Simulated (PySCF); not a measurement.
**Si2GeBH8O2F**

The system: Si2GeBH8O2F, a molecule drawn to mimic a surface site (built as: Si site whose three back bonds go to OGeH3, OH, BHSiH3; end group F); neutral, singlet. The structure, one conformer, was relaxed in the gas phase by PBE0-D3(BJ)/def2-SVP. No frequency run checks that it is a minimum.

SMILES: O[Si](F)(B[SiH3])[O][GeH3]

```xyz
15

Si    0.507   -1.277   -0.453
O    -1.040   -1.172    0.095
Ge   -1.920   -0.334    1.402
O     0.634   -2.588   -1.440
B     1.129    0.409   -1.326
Si    0.878    2.206   -0.454
F     1.464   -1.493    0.852
H    -0.955   -0.103    2.576
H    -3.078   -1.265    1.788
H    -2.435    0.996    0.829
H     0.189   -3.391   -1.152
H     1.654    0.397   -2.414
H    -0.188    2.920   -1.235
H     0.426    2.144    0.972
H     2.127    3.029   -0.517
```
Atoms count from 1 in this order.

Shieldings: GIAO PBE0/pcSseg-1. Shifts are against computed references at the same level: H TMS (σ 31.27 ppm), Si TMS (σ 352.0 ppm). Core levels by delta-SCF with SCAN, pcX-2 on the ionised atom and pcseg-1 elsewhere, spin-free X2C (2p3/2 is the spin-free 2p value less a third of a first-order spin-orbit splitting); from the vacuum level, for chosen atoms.

(1) Give the NMR and core-level values of the distinct atoms.

(2) Which of O2, O4 holds its core electrons tightest, and by how much against the loosest?

(3) By CAM-B3LYP/def2-SVPD (TDDFT singlets, Tamm-Dancoff triplets, ionisation by delta-SCF), where does absorption start, and what does vertical ionisation take?

Answers

(1) 
```
      atoms        bonded to  σ (ppm)  δ (ppm)  core level (eV)
        Si1  1 B + 1 F + 2 O    400.4    -48.5     2p3/2 107.97
         O2      1 Ge + 1 Si    288.8        -        1s 537.57
        Ge3        1 O + 3 H   1411.4        -                -
         O4       1 Si + 1 H    268.1        -        1s 538.63
         B5       2 Si + 1 H    -41.0        -                -
        Si6        1 B + 3 H    448.7    -96.7                -
         F7             1 Si    307.3        -        1s 691.88
  H8 H9 H10             1 Ge    25.91     5.36                -
        H11              1 O    28.90     2.37                -
        H12              1 B    18.61    12.66                -
H13 H14 H15             1 Si    27.35     3.92                -
```

Values are those of this one static structure, with the three H of a rotating XH3 group averaged; atoms that internal rotation interchanges would show their mean in an NMR spectrum.

Core levels of B5 are left out, their hole states being strongly spin-contaminated.

(2) O4 (bonded to 1 Si + 1 H), by 1.06 eV over O2 (bonded to 1 Ge + 1 Si).

(3) The first singlet with intensity lies at 4.46 eV (f 0.003); what lies below it is dark. The lowest singlet lies at 3.60 eV (f 0.000), the strongest of the first 6 at 6.52 eV (f 0.046), the lowest triplet at 2.81 eV; vertical ionisation takes 10.25 eV.

Shieldings and excitations lack spin-orbit coupling, which matters at and next to atoms heavier than Zn.

Timing: 3 timed runs behind this (inputs of 15 atoms) took 35 s to 7.2 min of wall time each, on one thread of Arm Neoverse V2. Among them: PBE0/pcSseg-1 NMR shielding, 35 s; TDDFT CAM-B3LYP/def2-SVPD, 7.2 min. Each time covers all that its run computed. The hosts were shared with other jobs.
